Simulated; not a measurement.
Results of a calculation; reference values are marked as such.
Problem. Isoelectronic series with 15 electrons, all held in the configuration [Ne] 3s2 3p3, which need not be the ground one along the series. Code: a radial shooting solver on a logarithmic mesh with Libxc functionals. Model: scalar-relativistic Kohn-Sham, BLYP, spin-polarised, spherical densities, finite nucleus; open shells are filled with parallel spins first (spin-orbit coupling, left out, can overturn this in heavy ions); Fermi nuclear charge, rms radius of each element as measured or else 0.836 A^(1/3) + 0.57 fm. Total energies (hartree) and mean radii <r> (bohr) (* marks an orbital that is empty in some or all of the ions):

ion,E (hartree),3d up*,3p down*,3p up,3s down,3s up
Pd31+,-4318.61431,0.2897,0.3269,0.3262,0.3369,0.3360
In34+,-4957.89994,0.2670,0.3020,0.3014,0.3114,0.3107
Te37+,-5645.30429,0.2476,0.2806,0.2800,0.2892,0.2886
Cs40+,-6381.9193,0.2308,0.2618,0.2614,0.2698,0.2693
Ce43+,-7168.9364,0.2161,0.2453,0.2449,0.2526,0.2521
Pm46+,-8007.6746,0.2031,0.2307,0.2303,0.2372,0.2368
Ho52+,-9846.2707,0.1813,0.2058,0.2056,0.2108,0.2106
Yb55+,-10849.5233,0.1720,0.1952,0.1949,0.1994,0.1992
Ta58+,-11911.3531,0.1636,0.1855,0.1853,0.1890,0.1888
Os61+,-13033.9050,0.1559,0.1766,0.1764,0.1794,0.1792
Au64+,-14219.6755,0.1489,0.1685,0.1683,0.1705,0.1704
Pb67+,-15471.3008,0.1425,0.1610,0.1608,0.1623,0.1622
At70+,-16791.9217,0.1366,0.1541,0.1539,0.1546,0.1545
Ra73+,-18184.5066,0.1311,0.1476,0.1475,0.1475,0.1473
Pa76+,-19653.8845,0.1260,0.1416,0.1415,0.1407,0.1406
Pu79+,-21202.8826,0.1213,0.1361,0.1359,0.1343,0.1343
Bk82+,-22838.8777,0.1169,0.1308,0.1307,0.1283,0.1283
Fm85+,-24565.2500,0.1127,0.1259,0.1258,0.1226,0.1226

Estimate the row of Gd49+.

Solution. E (hartree) -8899.5600; 3d up* 0.1916; 3p down* 0.2176; 3p up 0.2173; 3s down 0.2234; 3s up 0.2230.

Timing: 19 timed runs behind this took 0.11 to 0.24 s of wall time each (median 0.12 s), on one thread (processor not recorded).
